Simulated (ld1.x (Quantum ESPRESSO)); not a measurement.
**Building the PAW potential for Mn (Z = 25) (PBE, scalar-relativistic).**

Mn (Z = 25), PAW, made with ld1.x (Quantum ESPRESSO) 7.5 (PBE, scalar-relativistic). Core [Ar], reference 3d5 4s1.5 4p0 (charge +0.5). Waves: 4s (bound): rcut 1.45, rcutus 1.95 bohr; 4s channel at 1.1 Ry: rcut 1.45, rcutus 1.95 bohr; 4p (bound, empty): rcut 2.35, rcutus 3.05 bohr; 4p channel at 1.05 Ry: rcut 2.35, rcutus 3.05 bohr; 3d (bound): rcut 1.10, rcutus 1.45 bohr; 3d channel at -0.15 Ry: rcut 1.10, rcutus 1.45 bohr. Local part: all-electron potential smoothed inside 1.25 bohr (lloc = -1). Core correction: a·sin(br)/r model core inside 0.75 bohr. Augmentation charge: BESSEL, radius 0.90 bohr.

All-electron outer shells of the reference configuration (PBE, scalar-relativistic, ld1.x):

```json
{"shell": "3p", "level (eV)": "-58.52", "outermost node (bohr)": "0.31", "outermost maximum (bohr)": "0.75"}
{"shell": "3d", "level (eV)": "-10.66", "outermost node (bohr)": "–", "outermost maximum (bohr)": "0.76"}
{"shell": "4s", "level (eV)": "-8.38", "outermost node (bohr)": "1.05", "outermost maximum (bohr)": "2.44"}
{"shell": "4p", "level (eV)": "-4.14", "outermost node (bohr)": "1.15", "outermost maximum (bohr)": "3.14"}
```

Q: Does this generation succeed?

A: No. ld1.x (Quantum ESPRESSO) 7.5 stopped with "new_paw_hamiltonian: negative rho": the pseudo-density turned negative during the self-consistent test, most likely because a state had been found with a wrong node count and its wave set to zero before. Before that it printed "Warning: n=1, l=0 expected 0 nodes, found 1".

Time and hardware: the calculation behind this lasted 1.4 s of wall time on one thread (processor not recorded).
